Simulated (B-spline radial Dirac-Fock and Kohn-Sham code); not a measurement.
## Subshell cross sections of Th²⁺, photon energy 203 eV

System: the Th²⁺ ion, 1s2 2s2 2p6 3s2 3p6 3d10 4s2 4p6 4d10 4f14 5s2 5p6 5d10 5f1 6s2 6p6 6d1.

Input file task.json (cfg lists n, l and occupation; rrms is the nuclear radius in fm):

```json
{"items": [{
  "Z": 90,
  "q": 2,
  "cfg": [[1, 0, 2], [2, 0, 2], [2, 1, 6], [3, 0, 2], [3, 1, 6], [3, 2, 10], [4, 0, 2], [4, 1, 6], [4, 2, 10], [4, 3, 14], [5, 0, 2], [5, 1, 6], [5, 2, 10], [5, 3, 1], [6, 0, 2], [6, 1, 6], [6, 2, 1]],
  "A": 232,
  "rrms": 5.7848,
  "do": ["binding", "quiet", "photo", "scan"],
  "hv": [37.5, 203.0, 240.0, 710.0, 1253.6, 2000, 5200.0, 6000, 7900.0, 8047.8, 12000, 17479.3, 19800.0, 22162.9, 40000, 53600.0]
}]}
```

Run with: `python xray_run.py task.json out`

Calculated with a radial B-spline solver, using a relativistic central-field model (Hartree-Slater potential of the initial state, Latter tail, multipole expansion of the photon field, Dirac-Fock thresholds). The asymmetry parameter β is from the dipole term alone. Kinetic energies are from the vacuum level. Open shells are spread statistically over j, without multiplet splitting.

The last column is dσ/dΩ = σ/(4π) · [1 − (β/2) P₂(cos θ)] at θ = 0° from the beam of unpolarised light.

| subshell | electrons | binding (eV) | kinetic (eV) | σ (kb) | β | dσ/dΩ (kb/sr) |
| --- | --- | --- | --- | --- | --- | --- |
| 5d3/2 | 4 | 112.3 | 90.75 | 205 | 1.63 | 3.02 |
| 5d5/2 | 6 | 105.4 | 97.55 | 235 | 1.17 | 7.76 |
| 5f5/2 | 0.43 | 17.29 | 185.7 | 1.84 | -0.51 | 0.184 |
| 5f7/2 | 0.57 | 16.82 | 186.2 | 2.76 | -0.82 | 0.310 |
| 6s | 2 | 63.85 | 139.1 | 31.2 | 0.90 | 1.37 |
| 6p1/2 | 2 | 44.24 | 158.8 | 32.1 | 0.31 | 2.17 |
| 6p3/2 | 4 | 36.35 | 166.6 | 73.3 | -0.19 | 6.38 |
| 6d3/2 | 0.4 | 16.82 | 186.2 | 1.65 | 0.38 | 0.106 |
| 6d5/2 | 0.6 | 16.47 | 186.5 | 2.43 | -0.08 | 0.201 |

Branching ratios of the spin-orbit partners (statistical value in brackets): 5d 1.15 (1.50), 5f 1.50 (1.33), 6p 2.28 (2.00), 6d 1.48 (1.50).
